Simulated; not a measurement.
`C[BH][SnH2][Cl]` + `FBSCF` → `FC[S][SnH2][Cl]` + `CBBF`  (redistribution)

Calculated with an electronic-structure code (gas phase, PBE0-D4/def2-TZVP geometries, no zero-point term in ΔE). CCSD(T)/CBS adds triple-zeta CCSD(T) − MP2 to the extrapolated MP2 energy (def2 sets, frozen cores). Functionals use def2-TZVPP. B3LYP here is the variant with VWN-RPA as its local correlation; programs differ in this. def2 core potentials past Kr. For Sn outer-core shells are correlated without core-valence functions, which leaves a few kJ/mol of doubt a bond. Each species was taken in one conformer, which may not be the lowest.

| level | ΔE (kJ/mol) | difference from CCSD(T)/CBS |
| --- | --- | --- |
| PBE-D4 | 42.0 | 2.1 |
| r2SCAN-D4 | 43.8 | 3.9 |
| PBE0-D4 | 41.5 | 1.6 |
| B3LYP-D4 | 37.0 | -2.9 |
| ωB97X-V | 38.0 | -1.9 |
| ωB97M-V | 41.0 | 1.1 |
| B2PLYP | 41.4 | 1.5 |
| PBE | 43.8 | 3.9 |
| r2SCAN | 44.2 | 4.3 |
| PBE0 | 43.2 | 3.3 |
| B3LYP | 39.8 | -0.1 |
| HF/def2-TZVPP | 34.0 | -5.9 |
| MP2/def2-TZVPP | 45.9 | 6.0 |
| SCS-MP2/def2-TZVPP | 42.9 | 3.0 |
| CCSD/def2-TZVPP | 43.9 | 4.0 |
| CCSD(T)/def2-TZVPP | 45.1 | 5.2 |
| HF/def2-QZVPP | 32.9 | -7.0 |
| MP2/def2-QZVPP | 42.6 | 2.7 |
| SCS-MP2/def2-QZVPP | 39.7 | -0.2 |
| HF/CBS(def2) | 32.8 | -7.1 |
| MP2/CBS(def2) | 40.7 | 0.8 |
| CCSD/CBS(def2) | 38.6 | -1.3 |
| CCSD(T)/CBS | 39.9 | 0 |

Largest T1 diagnostic among the species: 0.013.

In def2-TZVPP, CCSD(T) changes the Hartree–Fock value by +11.1 kJ/mol (the triples alone add +1.3 kJ/mol) and MP2 changes it by +12.0 kJ/mol.

CCSD(T)/CBS has its own doubt, a few kJ/mol and more with outer-core shells, so smaller differences from it don't rank the levels.

Wall-clock times of runs on species here (8 to 10 atoms): PBE-D4/def2-TZVPP single point (4 runs), 1.4 to 4.9 s each; r2SCAN-D4/def2-TZVPP single point (4 runs), 2.3 to 11 s each; MP2/def2-QZVPP single point (4 runs), 11 to 37 s each; CCSD(T)/def2-TZVPP single point (4 runs), 38 s to 8 min each. They ran on 2 to 4 threads of various Arm Neoverse and Intel Xeon processors. The hosts were shared, so the times are rough. The program was a development build.
